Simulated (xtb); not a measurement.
xtb input (GFN2-xTB):

```bash
xtb mol.xyz --gfn 2 --sp --chrg -1 --uhf 5
```
mol.xyz:
```
1

Mo     0.00000000     0.00000000     0.00000000
```

From its output:

```
[ERROR] Program stopped due to fatal error
-3- Single point calculation terminated
-2- xtb_calculator_singlepoint: Electronic structure method terminated
-1- scf: Self consistent charge iterator did not converge
########################################################################
```

The run did not converge; its last values are not results.
